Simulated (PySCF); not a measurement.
Match the calculated data to a structure.

All candidates are C5H7FOSi.

* NMR, other nuclei: isotropic shieldings of nuclei other than C and H, by class: 259 (1 O), 319 (1 F), 349 (1 Si) ppm [GIAO PBE0/pcSseg-1]
* UV, strongest line: among the 8 lowest singlet transitions: S6 at 7.25 eV (171 nm, f = 0.037) [TDDFT B3LYP/def2-SVPD]
* Polarisability: 80.0 au [B3LYP/def2-SVPD]
* Triplet: lowest triplet excitation (Tamm–Dancoff): 5.46 eV [TDA B3LYP/def2-SVPD]
* UV, first state: lowest singlet excitation: 6.32 eV (196 nm, f = 0.004) [TDDFT B3LYP/def2-SVPD]
* Rotational structure: rotational constants A, B, C: 2.619, 1.436, 1.140 GHz [GFN2-xTB]
* 13C NMR: chemical shifts (computed TMS as zero) by class: 87.4 (1 C), 75.0 (1 C), 68.6 (1 C), 37.4 (1 C), 16.5 (1 C) ppm [GIAO PBE0/pcSseg-1]
* Dipole: 2.10 D [B3LYP/def2-SVPD]

Electronic properties: PySCF, gas phase, density fitting. Levels stand in brackets. One conformer (not necessarily the lowest) at the GFN2-xTB geometry, without solvent, vibrations or thermal averaging. NMR classes are plain means over equivalent atoms (diastereotopic ones count apart unless rotation or inversion swaps them), as if these changed places fast.

**Question.** Which candidate is it?
A. `C#C[C@@H]1CCO[Si@H]1F`
B. `C=C(C)[SiH2]C(F)=C=O`
C. `C=CC(=O)[Si@@H](F)C=C`

**Answer.** A. It is `C#C[C@@H]1CCO[Si@H]1F`. Numbering: `[CH:1]#[C:2][C@@H:3]1[CH2:4][CH2:5][O:6][Si@H:7]1[F:8]`. Its formula, C5H7FOSi, gives 3 degrees of unsaturation: 1 ring and 2 π bonds in the structure found. 5 carbons fall into 5 classes; from least to most shielded: alkyne carbon [C2] (87.4 ppm), terminal alkyne carbon [C1] (75.0 ppm), ring sp3 carbon bound to oxygen [C5] (68.6 ppm), ring CH2 carbon [C4] (37.4 ppm), ring sp3 carbon bound to silicon [C3] (16.5 ppm). The other shieldings belong to: 259 ppm, silyl ether oxygen [O6]; 319 ppm, silicon-bound fluorine [F8]; 349 ppm, fluorine-bound silicon [Si7]. The optimised geometry has point group C1 and is an asymmetric top.

The others, at the same levels:
- `C=C(C)[SiH2]C(F)=C=O` fails: its computed 13C shifts are 221.0 (1 C), 143.1 (1 C), 138.5 (1 C), 94.3 (1 C), 27.5 (1 C) ppm, rotational constant A is 2.480 GHz (against 2.619 GHz) and smallest rotational constant is 0.850 GHz (against 1.140 GHz).
- `C=CC(=O)[Si@@H](F)C=C` fails: its computed 13C shifts are 234.8 (1 C), 148.5 (1 C), 139.8 (1 C), 136.3 (1 C), 134.0 (1 C) ppm, lowest singlet excitation is 2.74 eV (452 nm, f = 0.002) (against 6.32 eV) and lowest triplet excitation (Tamm–Dancoff) is 2.24 eV (against 5.46 eV).

Each candidate is one conformer, not necessarily the lowest. The conformers computed, where there is a choice (atom-mapped SMILES and torsion angles):
- `[CH2:1]=[C:2]([CH3:3])[SiH2:4][C:5]([F:6])=[C:7]=[O:8]`: C1–C2–Si4–C5 18°, C2–Si4–C5–F6 -150°
- `[CH2:1]=[CH:2][C:3](=[O:4])[Si@@H:5]([F:6])[CH:7]=[CH2:8]`: C1–C2–C3–O4 5°, C2–C3–Si5–F6 6°, C3–Si5–C7–C8 33°

The conformers of `C#C[C@@H]1CCO[Si@H]1F` aren't listed.

Wall times with 15 atoms in the input: PBE0/pcSseg-1 NMR shielding (3 runs), 46 to 60 s each; TDDFT B3LYP/def2-SVPD (2 runs), 78 to 92 s each. They ran on one thread of Arm Neoverse N1 or Intel Xeon at 2.5 GHz. Each time covers all that its run computed. The hosts were shared with other jobs.
